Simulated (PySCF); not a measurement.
1-bromo-1,1-difluoroethane (C2H3BrF2), SMILES CC(F)(F)Br. Heavy atoms are numbered as in [CH3:1][C:2]([F:3])([F:4])[Br:5]. Hydrogens are named by the atom that carries them.

Geometry: PBE0-D3(BJ)/def2-SVP.

The numbers are results of PySCF with M06-2X/def2-TZVP, not measurements.

ESP charges are fitted to the potential on shells at 1.4 to 2.0 van der Waals radii. Atomic charges (e), one atom of each kind:

```csv
atom,meta-Löwdin,Mulliken,IAO,Löwdin,ESP fit
C1 (CH3),-0.35,-0.43,-0.44,-0.29,-0.61
C2,[?],0.38,0.56,-0.80,0.27
F3,-0.27,-0.16,-0.28,0.19,-0.11
Br5,[?],-0.12,-0.06,0.28,-0.09
H on C1,[?],0.17,0.17,0.14,0.21
```

Problem. What belongs in the gaps? (An estimate is asked for; the answer gives what the named calculation found.)

Solution. 
- C2, meta-Löwdin: 0.57
- Br5, meta-Löwdin: -0.09
- H on C1, meta-Löwdin: 0.14

Problem. Give the Mayer and Wiberg (Löwdin basis) orders of the bonds. (Estimate from the structure and the level; the computed values follow.)

Solution. 
| bond | Mayer | Wiberg |
|---|---|---|
| C1–C2 | 1.00 | 1.30 |
| C2–F3 | 1.09 | 1.76 |
| C2–F4 | 1.09 | 1.76 |
| C2–Br5 | 1.09 | 1.50 |
